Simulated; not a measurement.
# Two structures, one formula

The two ends of one reaction step of C$_{3}$H$_{9}$B, singlet (PBE0-D4/def2-TZVP).

A:

```
13
angstrom
B -0.3967 0.6882 0.0904
C 0.5014 -0.5854 0.1113
C -0.1070 -1.8803 0.6327
C -0.0546 1.9419 -0.7699
H -0.7746 1.9512 -1.6028
H -1.3893 0.7166 0.7740
H 0.9881 -0.7338 -0.8611
H 1.3352 -0.2751 0.7688
H 0.6303 -2.6836 0.7088
H -0.5472 -1.7363 1.6224
H -0.9058 -2.2320 -0.0254
H 0.9462 1.9447 -1.2086
H -0.2260 2.8837 -0.2405
```

B:

```
13
angstrom
B -0.6628 1.8046 0.3974
C 0.4892 -0.9189 -0.3614
C -0.1467 -2.0117 0.4781
C 0.0009 2.6795 -0.4327
H -0.2585 -0.3884 -0.9595
H -1.2653 1.1155 1.1340
H 1.2252 -1.3223 -1.0611
H 1.0134 -0.1889 0.2635
H 0.6016 -2.5464 1.0675
H -0.8823 -1.6036 1.1757
H -0.6606 -2.7452 -0.1472
H 0.7471 2.3790 -1.1598
H -0.2011 3.7469 -0.3943
```

Computed with an electronic-structure code (basis: def2-TZVPP); correlated methods freeze the cores. B3LYP uses VWN-RPA correlation.

Task: Which structure is lower at CCSD(T), and by how much? (An estimate is asked for; the value comes from the calculation.)

Result: Computed: A, by 1.970 eV (electronic energy, against the other). By their contacts, A is C₃H₉B ([CH3][BH][CH2][CH3]) and B is a complex of CH₃B ([BH][CH2]) + C₂H₆ (CC).

All methods give the same order:

```json
{"method": "SPW92", "E(B) − E(A) (eV)": "2.228"}
{"method": "PBE-D4", "E(B) − E(A) (eV)": "1.992"}
{"method": "BLYP-D4", "E(B) − E(A) (eV)": "1.778"}
{"method": "r2SCAN-D4", "E(B) − E(A) (eV)": "2.031"}
{"method": "B97M-V", "E(B) − E(A) (eV)": "1.974"}
{"method": "PBE0-D4", "E(B) − E(A) (eV)": "2.123"}
{"method": "B3LYP-D4", "E(B) − E(A) (eV)": "1.910"}
{"method": "r2SCAN0-D4", "E(B) − E(A) (eV)": "2.127"}
{"method": "BHLYP-D4", "E(B) − E(A) (eV)": "2.038"}
{"method": "CAM-B3LYP-D4", "E(B) − E(A) (eV)": "2.010"}
{"method": "wB97X-V", "E(B) − E(A) (eV)": "2.097"}
{"method": "wB97M-V", "E(B) − E(A) (eV)": "1.993"}
{"method": "B2PLYP", "E(B) − E(A) (eV)": "1.944"}
{"method": "PBE-QIDH", "E(B) − E(A) (eV)": "2.181"}
{"method": "RPA on PBE", "E(B) − E(A) (eV)": "1.916"}
{"method": "HF", "E(B) − E(A) (eV)": "1.963"}
{"method": "MP2", "E(B) − E(A) (eV)": "2.050"}
{"method": "CCSD", "E(B) − E(A) (eV)": "1.992"}
{"method": "CCSD(T)", "E(B) − E(A) (eV)": "1.970"}
```

T1 diagnostic: at most 0.011.

Labels in which every atom is bracketed show which atoms are joined, not bond orders.

For scale, one of the runs: CCSD(T)/def2-TZVPP, 250 basis functions, launched by `dft run in.yaml --threads 4 --pin off --events-out ev --progress --plain --max-ram 9574MiB`. The run took 2.1 min on 4 CPU threads of an Intel Xeon (shared host), with 5.5 GiB of host memory at its peak.
